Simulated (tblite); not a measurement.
Species: C5H8Cl2F (doublet state).
Z-matrix (Å and degrees, GFN2-xTB geometry), rows numbered from 1:
```
C 
C   1  1.4816
C   2  1.4870  1  118.88
F   3  1.3917  2  111.57  1  -120.29
C   2  1.4533  1  120.23  3   168.85
Cl  5  1.8910  2  106.81  1   -85.78
C   5  1.5157  2  116.04  1   155.61
Cl  7  1.7796  5  110.63  2  -175.14
H   1  1.0957  2  110.71  3   -75.70
H   1  1.0894  2  110.67  3    42.90
H   1  1.0871  2  111.16  3   164.76
H   3  1.0930  2  111.74  1    -1.84
H   3  1.0985  2  111.92  1   122.04
H   5  1.0904  2  112.57  1    25.87
H   7  1.0891  5  111.93  2    65.28
H   7  1.0907  5  109.83  2   -56.88
```

Computed values, GFN2-xTB/tblite, gas phase, harmonic and unscaled. Against measured fundamentals such values can be off by several per cent, at times by over 20. One conformer, not necessarily the lowest. Open shells enter through the occupations alone, without spin polarisation, and single modes of such species can be off by tens of per cent.

Harmonic wavenumbers (cm⁻¹): 39.9, 49.7, 66.9, 75.9, 121.2, 142.6, 226.0, 276.9, 281.7, 373.1, 435.5, 502.1, 524.6, 746.1, 838.0, 894.7, 939.3, 947.4, 990.3, 995.2, 1069.3, 1108.0, 1147.6, 1182.2, 1205.0, 1252.0, 1290.0, 1292.5, 1355.2, 1387.1, 1417.4, 1426.2, 1450.9, 1461.4, 2888.1, 2917.1, 2968.8, 2969.0, 2977.2, 2998.4, 3009.3, 3042.1.

A = 1685, B = 918.7, C = 711.6 MHz; mass 156.999 u (most abundant isotopes); point group C1, symmetry number 1; spin multiplicity 2.

Question: What is the zero-point energy?

Answer: Half the sum of the wavenumbers: 25641 cm⁻¹ = 73.31 kcal/mol.

Question: What is S at 298.15 K and 1 bar for an ideal gas of classical rigid rotors and harmonic oscillators?

Answer: Translation 41.09, rotation 30.06, vibration 33.79, spin (R ln 2) 1.38: S = 106.3 cal/(mol K).

Question: And Cp and H(298.15 K) − H(0)?

Answer: Cp = 36.09 cal/(mol K), of which vibrations give 28.15 (their classical limit is 42 R = 83.5); H(298.15 K) − H(0) = 7.17 kcal/mol without the zero-point energy, 4.80 from vibrations.

Question: Blend soft modes into free rotors: weight 1/[1 + (100 cm⁻¹/ν̃)⁴] for the oscillator and the rest for a rotor with moment μB/(μ + B), μ = h/(8π²ν), B = 10⁻⁴⁴ kg m². What vibrational entropy results?

Answer: 29.49 cal/(mol K) in place of 33.79, which changes −T·S at 298.15 K by +1.28 kcal/mol.

Question: What must be added to the electronic energy to get the Gibbs energy at 298.15 K and 1 bar?

Answer: ZPE + [H(298.15 K) − H(0)] − T·S = 73.31 + 7.17 − 31.70 = 48.78 kcal/mol.

Question: Which modes carry the vibrational entropy at 298.15 K?

Answer: 39.9 cm⁻¹: 5.26; 49.7 cm⁻¹: 4.83; 66.9 cm⁻¹: 4.24; 75.9 cm⁻¹: 3.99; 121.2 cm⁻¹: 3.08; 142.6 cm⁻¹: 2.77 cal/(mol K); the other 36 give 9.61 together.

Question: How do the functions run with temperature in this model?

Answer: 
| T (K) | S (cal/(mol K)) | Cp (cal/(mol K)) | H − H(0) (kcal/mol) | G − H(0) (kcal/mol) | ln q(vib) |
| --- | --- | --- | --- | --- | --- |
| 150 | 85.8 | 25.0 | 2.66 | -10.21 | 4.52 |
| 250 | 100.3 | 32.3 | 5.53 | -19.55 | 7.56 |
| 400 | 118.0 | 43.9 | 11.25 | -35.96 | 11.57 |
| 600 | 138.3 | 56.3 | 21.35 | -61.65 | 16.41 |
| 900 | 163.6 | 67.9 | 40.13 | -107.07 | 22.95 |

q(vib) and H(0) count from the zero-point level.

Hindered rotation and anharmonicity are outside this model. Other conformers, if any are populated, would add a mixing term that is left out. The structure is chiral; the term R ln 2 for an equal mix with its mirror image is left out.

Cost: the GFN2-xTB harmonic vibrations run behind this (16 atoms in its input) took 1 s (wall time) on one thread of Arm Neoverse N1. The host was shared with other jobs, which can slow a run.
